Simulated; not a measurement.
# A basis-limit estimate, worked out

An elementary step of C₂H₁₁NSi, closed shell (C₂H₉NSi (CN(C)[SiH3]) + H₂ → C₂H₇N (CNC) + SiH₄; bonds formed: Si1–H9, N2–H8; bonds broken: Si1–N2, H8–H9). “Start” is the structure reached by relaxing down from the saddle towards the reactants; PBE0-D4/def2-TZVP structures. The saddle:

```tsv
atom	x (Å)	y (Å)	z (Å)
Si1	0.7778	1.1939	0.6545
N2	-0.0198	-0.3486	-0.0336
C3	0.1260	-0.5202	-1.4717
C4	-1.3558	-0.6218	0.4753
H5	-0.1927	2.1347	-0.0365
H6	0.5386	1.4855	2.0881
H7	2.0796	1.5893	0.0660
H8	0.8977	-0.7604	0.6441
H9	1.7321	-0.3551	1.3024
H10	-0.2595	-1.4969	-1.7753
H11	-0.4111	0.2581	-2.0224
H12	1.1848	-0.4674	-1.7337
H13	-1.7022	-1.5957	0.1204
H14	-2.0684	0.1444	0.1555
H15	-1.3272	-0.6396	1.5667
```

Computed with an electronic-structure code (basis: def2-TZVPP and def2-QZVPP); correlated methods freeze the cores.

Energies in eV:

| quantity | saddle | start |
| --- | --- | --- |
| Hartree–Fock, triple zeta (X = 3) | -11577.47946 | -11579.94491 |
| Hartree–Fock, quadruple zeta (X = 4) | -11577.92368 | -11580.39493 |
| MP2 correlation, X = 3 | -20.46832 | -19.94566 |
| MP2 correlation, X = 4 | -21.77113 | -21.24251 |
| CCSD(T) correlation, X = 3 | -22.84349 | -22.31941 |

Q: Work out the barrier at the basis limit: extrapolate Hartree–Fock as E(X) = E∞ + A exp(−7.88 √X) and the MP2 correlation as E(X) = E∞ + B X^−2.97 (the exponents that Neese and Valeev fitted for def2-TZVPP and QZVPP), then add CCSD(T) − MP2 in triple zeta.

A: Each step is linear, so take the differences first (saddle − start): Hartree–Fock 2.46545 (X = 3) and 2.47125 (X = 4); MP2 correlation -0.52266 and -0.52862; CCSD(T) correlation -0.52408.
Two points give E∞ = E(4) + w [E(4) − E(3)], with w = 1/(exp(7.88 (2 − √3)) − 1) = 0.1377 for Hartree–Fock and w = 1/((4/3)^2.97 − 1) = 0.7407 for the correlation.
Hartree–Fock: 2.47125 + 0.1377 × 0.00580 = 2.4720 eV.
MP2 correlation: -0.52862 + 0.7407 × (-0.00596) = -0.5330 eV.
CCSD(T) − MP2: -0.52408 − (-0.52266) = -0.0014 eV.
Sum: 2.4720 + (-0.5330) + (-0.0014) = 1.9376 eV, or 44.68 kcal/mol. Plain CCSD(T) in triple zeta gives 1.9414 eV, so the larger basis shifts the result by -0.0038 eV.

T1 diagnostic: at most 0.012.

For scale, one of the runs: CCSD(T)/def2-TZVPP, 289 basis functions, launched by `dft run in.yaml --threads 8 --pin off --events-out ev --progress --plain --max-ram 19148MiB`. The run took 2 min on 8 CPU threads of an Arm Neoverse V1 (shared host), with 9 GiB of host memory at its peak.
